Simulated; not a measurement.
Reactions of C₃H₆BFSi (`C=C=C([SiH3])BF`).

Program: an electronic-structure code. Geometries: PBE0-D4/def2-TZVP. ΔE: electronic, gas phase. CCSD(T)/CBS is the MP2 limit (def2-TZVPP, def2-QZVPP) plus CCSD(T) − MP2 in def2-TZVPP, frozen cores. This one scheme is used for every species. For Br, Ge, Se outer-core shells are correlated without core-valence functions, which leaves a few kJ/mol of doubt a bond. Scalar relativity is left out up to krypton. Each species was taken in one conformer, which may not be the lowest.

Problem. Order these by ΔE at CCSD(T)/CBS, lowest first. (An estimate is asked.)
A. `C=C=C([SiH3])BF` + `OBO` → `OBOBF` + `C=C=C[SiH3]`
B. `C=C=C([SiH3])BF` + `[SiH3][O][GeH3]` → `FB[O][GeH3]` + `C=C=C([SiH3])[SiH3]`
C. `C=C=C([SiH3])BF` + H₂O → `OBF` + `C=C=C[SiH3]`
D. `C=C=C([SiH3])BF` + HBr → `FBBr` + `C=C=C[SiH3]`
E. `C=C=C([SiH3])BF` + H₂ → `BF` + `C=C=C[SiH3]`
F. `C=C=C([SiH3])BF` + `C[Se][AlH2]` → `C[Se]BF` + `C=C=[C]([AlH2])[SiH3]`
G. `C=C=C([SiH3])BF` + `C[CH]([AlH2])CCl` → `C[CH]([AlH2])BF` + `C=C=C([SiH3])CCl`

Solution. C (-1.09 eV), A (-0.84 eV), D (-0.44 eV), B (-0.33 eV), G (+0.06 eV), E (+0.27 eV), F (+0.51 eV).

Largest T1 diagnostic: 0.014, for `OBOBF`.

Wall times of runs on species here: PBE0-D4/def2-TZVP vibrational analysis (13 runs), 0.15 s to 3.4 min each. They ran on 2 to 4 threads of various AMD EPYC and Arm Neoverse processors (where recorded). Some shared hosts; development build.
